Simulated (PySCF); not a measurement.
Working with the constants of BiAt

UHF-CCSD(T) constants of BiAt, ³Σ⁻ (triplet), unpaired electrons π ↑↑ (PySCF, scalar-relativistic core potentials, basis sets Bi cc-pVDZ-PP with ECP60, At cc-pVDZ-PP with ECP60; masses 208.9804 and 209.9871 u):

```
ωe              : 139.6 cm⁻¹
ωexe            : 0.226 cm⁻¹
Be              : 0.018724 cm⁻¹
αe              : 3.87e-05 cm⁻¹
D (centrifugal) : 1.35e-09 cm⁻¹
De to Bi + At   : 1.54 eV
```

Question: Give the vibrational terms G(v) and spacings up to v = 6.

Answer: G(v) = ωe(v+½) − ωexe(v+½)².

```
v  G(v) (cm⁻¹)  G(v) − G(v−1)  Bv (cm⁻¹)
0         69.7                   0.01870
1        208.9          139.1    0.01867
2        347.6          138.7    0.01863
3        485.8          138.2    0.01859
4        623.6          137.8    0.01855
5        761.0          137.3    0.01851
6        897.9          136.9    0.01847
```

Question: How well does the Morse estimate ωe²/(4ωexe) reproduce De, and what is D0?

Answer: It gives 2.67 eV, 174 % of the computed De. D0 = De − G(0) = 1.54 − 0.01 = 1.53 eV.

Correlated steps freeze 8 core orbitals. Correlated levels converge slowly with the basis: in double zeta they bind strong bonds too weakly, by up to about 1 eV, and carry superposition errors of some tenths. Spin–orbit coupling is left out, which matters for elements this heavy, above all for dissociation energies. The state was picked by a PBE0 search and need not be the measured ground state.
